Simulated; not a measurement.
`B[SiH2]C=O` + `N[SiH3]` → `B[SiH2]N[SiH3]` + `C=O`  (ligand exchange at the Si–C bond)

Gas-phase electronic energies from the program, PBE0-D4/def2-TZVP geometries. CCSD(T)/CBS adds triple-zeta CCSD(T) − MP2 to the extrapolated MP2 energy (def2 sets, frozen cores). This one scheme is used for every species. DFT in def2-TZVPP. HSE06 is defined as in plane-wave codes. Each species was taken in one conformer, which may not be the lowest.

`B[SiH2]C=O`:

Cartesian coordinates in Å:
```
B -1.486 0.126 0.759
Si 0.151 0.678 -0.260
C 1.331 -0.848 -0.389
O 2.410 -0.902 0.140
H -2.013 -0.915 0.495
H -1.972 0.795 1.620
H 0.916 1.834 0.270
H -0.298 0.957 -1.658
H 0.961 -1.723 -0.978
```

`N[SiH3]`:

```xyz
7

N    -0.889   -0.237   -0.540
Si    0.500    0.245    0.353
H    -1.510   -0.932   -0.159
H    -0.831   -0.323   -1.542
H     0.066    0.556    1.739
H     1.598   -0.764    0.448
H     1.065    1.454   -0.299
```

`B[SiH2]N[SiH3]`:

Cartesian coordinates in Å:
```
B 0.897 1.229 2.099
Si 0.771 0.642 0.188
N -0.680 -0.239 -0.160
Si -0.996 -1.308 -1.476
H 1.934 1.644 2.527
H -0.041 1.235 2.843
H 0.896 1.910 -0.608
H 1.923 -0.209 -0.223
H -1.476 0.007 0.412
H -1.735 -0.665 -2.599
H -1.810 -2.465 -1.015
H 0.316 -1.779 -1.988
```

`C=O`:

Z-matrix (Å, degrees):
```
C
O 1 1.195
H 1 1.109 2 122.0
H 1 1.109 2 122.0 3 -180.0
```

(1) Is it downhill or uphill in electronic energy at CCSD(T)/CBS, and by how much? (Best estimate.)

(2) What do these levels give: BLYP-D4, BHLYP-D4, ωB97M-V, B2PLYP, r2SCAN, HSE06, RPA@PBE/def2-TZVPP, HF/def2-SVP, MP2/def2-TZVPP, MP2/def2-QZVPP, HF/CBS(def2), CCSD/CBS(def2)? (Estimate.)

Largest T1 diagnostic among the species: 0.016.

## Answers

(1) The program gave: Downhill: ΔE = -71.5 kJ/mol.

(2) The program gave: BLYP-D4 -59.1, BHLYP-D4 -76.7, ωB97M-V -69.3, B2PLYP -68.3, r2SCAN -59.9, HSE06 -59.9, RPA@PBE/def2-TZVPP -76.5, HF/def2-SVP -81.3, MP2/def2-TZVPP -77.4, MP2/def2-QZVPP -76.8, HF/CBS(def2) -81.0, CCSD/CBS(def2) -73.5 kJ/mol.

From r2SCAN to r2SCAN0 (25 % exact exchange), in def2-TZVPP and without D4, ΔE moves by −7.1 kJ/mol. The D4 term adds −5.4 kJ/mol with B3LYP and −3.1 kJ/mol with PBE0; it sums over pairs of atoms, weighted by their polarisabilities, and B3LYP, whose exchange is more repulsive, gets the larger term. At CCSD(T), def2-SVP lies −3.5 kJ/mol from the extrapolated value and def2-TZVPP −1.3 kJ/mol.

B3LYP here is the variant with VWN-RPA as its local correlation; programs differ in this.

Wall times of runs on species here (4 to 12 atoms): BLYP-D4/def2-TZVPP single point (4 runs), 0.35 to 3 s each; CCSD(T)/def2-SVP single point (4 runs), 0.3 to 4.7 s each; B97M-V/def2-TZVPP single point (4 runs), 1.1 to 12 s each; MP2/def2-QZVPP single point (2 runs), 21 to 23 s each; CCSD(T)/def2-QZVPP single point (2 runs), 7 to 49 s each; PBE0-D4/def2-TZVP vibrational analysis (4 runs), 4 s to 2.2 min each. They ran on 2 to 4 threads of Arm Neoverse V1 or Arm Neoverse V2 (where recorded). Some hosts were shared, and the program was a development build.
